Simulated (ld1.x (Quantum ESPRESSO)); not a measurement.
**LDA (PZ) RRKJ dataset for rhenium (Re), fully relativistic all-electron reference.**

| Quantity | Value |
| --- | --- |
| Element | rhenium |
| Generator | ld1.x (Quantum ESPRESSO) 7.5 |
| Type | norm-conserving RRKJ (Kleinman–Bylander form) |
| Functional | LDA (PZ) |
| Relativity | fully relativistic |
| Frozen core | [Kr] 4d10 4f14 |
| Valence charge | 15 |
| Reference configuration | 5s2 5p6 5d5 6s1 6p0 (charge +1) |
| Partial waves | 5p (bound): rc 1.55 bohr; 5d (bound): rc 1.80 bohr; 5s (bound): rc 1.45 bohr |
| Local potential | the s channel |
| Core correction | a·sin(br)/r model core, default radius (core density twice the valence density) |
| rho0 | 0.02 |

Open shells are filled in proportion to 2j + 1 (rel_dist='average').

Occupied shells without a wave of their own: 6s. They enter only through the test configuration that unscreens the potential, and ld1.x also counts them in the model core charge.

Q: Does the generator finish with these settings?

A: Yes, a potential is produced.

Q: Tests: 5s2 5p6 5d5 6s2 6p0; 5s2 5p6 5d5 6s0 6p0; 5s2 5p6 5d4 6s0 6p0; 5s2 5p6 5d4 6s2 6p1; 5s2 5p6 5d5 6s0 6p1; 5s2 5p6 5d6 6s1 6p0; 5s2 5p6 5d6 6s0 6p0. Which has the largest error in its energy relative to the reference configuration, and how large is it?

A: 5s2 5p6 5d4 6s0 6p0, with -1974 meV (all-electron minus pseudo) on +44.12 eV.

A Bessel basis up to 400 Ry misses an occupied level by 0.03 Ry, so cutoffs and ghosts were not judged. The potential misses its own reference levels by up to 1.1 eV, so it is not fit for use. ld1.x takes every shell without a wave as core, so the model core holds the 6s electrons as well and exchange and correlation see them twice. This cancels in the reference configuration, but the file is broken for other ones, and its errors say nothing about a proper core correction.

Timing: the run behind this needed 1.8 s of wall time on one thread (processor not recorded).
